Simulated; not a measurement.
Gas-phase electronic energies from the program, PBE0-D4/def2-TZVP geometries. CCSD(T)/CBS adds triple-zeta CCSD(T) − MP2 to the extrapolated MP2 energy (def2 sets, frozen cores). DFT in def2-TZVPP. B3LYP here is the variant with VWN-RPA as its local correlation; programs differ in this. Each species was taken in one conformer, which may not be the lowest.

Reaction (formal exchange of groups at the Si–O bond): `F[SiH2]O[SiH3]` + `CCCCl` → `CC([SiH3])CCl` + `O[SiH2]F`

`F[SiH2]O[SiH3]`:

Z-matrix (Å, degrees):
```
Si
O 1 1.616
F 1 1.594 2 109.6
H 1 1.480 2 110.5 3 117.7
H 1 1.476 2 108.7 3 -117.5
Si 2 1.641 1 148.9 3 -67.9
H 6 1.483 2 109.6 1 90.2
H 6 1.486 2 109.9 1 -30.3
H 6 1.482 2 108.1 1 -150.1
```

`CCCCl`:

Cartesian coordinates in Å:
```
C -0.813 0.310 -0.965
C -0.395 -0.385 0.318
C 0.970 0.025 0.821
Cl 2.277 -0.452 -0.304
H -0.122 0.081 -1.777
H -1.812 -0.005 -1.272
H -0.830 1.396 -0.835
H -0.414 -1.471 0.186
H -1.109 -0.155 1.118
H 1.204 -0.449 1.774
H 1.046 1.107 0.936
```

`CC([SiH3])CCl`:

Z-matrix (Å, degrees):
```
C
C 1 1.525
H 1 1.094 2 111.1
H 1 1.092 2 110.8 3 -119.7
H 1 1.092 2 111.4 3 120.1
Si 2 1.892 1 110.7 3 -62.0
C 2 1.511 1 112.9 3 61.3
H 2 1.097 1 109.3 3 -178.4
H 6 1.488 2 110.7 1 -178.1
H 6 1.486 2 109.4 1 -57.7
H 6 1.489 2 109.9 1 61.9
Cl 7 1.797 2 112.7 1 62.9
H 7 1.090 2 112.1 1 -178.3
H 7 1.091 2 111.6 1 -56.0
```

`O[SiH2]F`:

Z-matrix (Å, degrees):
```
Si
F 1 1.596
O 1 1.630 2 111.0
H 1 1.482 2 106.0 3 121.4
H 1 1.474 2 108.2 3 -116.3
H 3 0.958 1 119.1 2 71.8
```

```json
{"level": "PBE-D4", "ΔE (kJ/mol)": "97.8", "difference from CCSD(T)/CBS": "-16.5"}
{"level": "PBE0-D4", "ΔE (kJ/mol)": "105.3", "difference from CCSD(T)/CBS": "-9.0"}
{"level": "B3LYP-D4", "ΔE (kJ/mol)": "117.4", "difference from CCSD(T)/CBS": "3.1"}
{"level": "ωB97X-V", "ΔE (kJ/mol)": "114.4", "difference from CCSD(T)/CBS": "0.1"}
{"level": "ωB97M-V", "ΔE (kJ/mol)": "112.3", "difference from CCSD(T)/CBS": "-2.0"}
{"level": "PBE0", "ΔE (kJ/mol)": "108.7", "difference from CCSD(T)/CBS": "-5.6"}
{"level": "B3LYP", "ΔE (kJ/mol)": "123.5", "difference from CCSD(T)/CBS": "9.2"}
{"level": "MP2/def2-TZVPP", "ΔE (kJ/mol)": "113.1", "difference from CCSD(T)/CBS": "-1.2"}
{"level": "SCS-MP2/def2-TZVPP", "ΔE (kJ/mol)": "120.5", "difference from CCSD(T)/CBS": "6.2"}
{"level": "CCSD(T)/def2-TZVPP", "ΔE (kJ/mol)": "113.8", "difference from CCSD(T)/CBS": "-0.5"}
{"level": "HF/def2-QZVPP", "ΔE (kJ/mol)": "150.0", "difference from CCSD(T)/CBS": "35.7"}
{"level": "MP2/def2-QZVPP", "ΔE (kJ/mol)": "114.2", "difference from CCSD(T)/CBS": "-0.1"}
{"level": "SCS-MP2/def2-QZVPP", "ΔE (kJ/mol)": "121.6", "difference from CCSD(T)/CBS": "7.3"}
{"level": "HF/CBS(def2)", "ΔE (kJ/mol)": "150.4", "difference from CCSD(T)/CBS": "36.1"}
{"level": "MP2/CBS(def2)", "ΔE (kJ/mol)": "113.6", "difference from CCSD(T)/CBS": "-0.7"}
{"level": "CCSD/CBS(def2)", "ΔE (kJ/mol)": "119.6", "difference from CCSD(T)/CBS": "5.3"}
{"level": "CCSD(T)/CBS", "ΔE (kJ/mol)": "114.3", "difference from CCSD(T)/CBS": "0"}
```

Largest T1 diagnostic among the species: 0.011.

The D4 term adds −6.1 kJ/mol with B3LYP and −3.4 kJ/mol with PBE0; it sums over pairs of atoms, weighted by their polarisabilities, and B3LYP, whose exchange is more repulsive, gets the larger term. From PBE to PBE0 (25 % exact exchange), in def2-TZVPP and without D4, ΔE moves by +7.0 kJ/mol.

CCSD(T)/CBS has its own doubt, a few kJ/mol and more with outer-core shells, so smaller differences from it don't rank the levels.

Wall-clock times of runs on species here (6 to 14 atoms): PBE-D4/def2-TZVPP single point (4 runs), 1.5 to 3.8 s each; B3LYP-D4/def2-TZVPP single point (4 runs), 2.2 to 7 s each; wB97X-V/def2-TZVPP single point (4 runs), 4.3 to 12 s each; wB97M-V/def2-TZVPP single point (4 runs), 6 to 17 s each; MP2/def2-QZVPP single point (4 runs), 7.5 to 34 s each; CCSD(T)/def2-TZVPP single point (4 runs), 16 s to 11 min each. They ran on 2 to 4 threads of Arm Neoverse V1 or Arm Neoverse V2 (where recorded). Some hosts were shared, and the program was a development build.
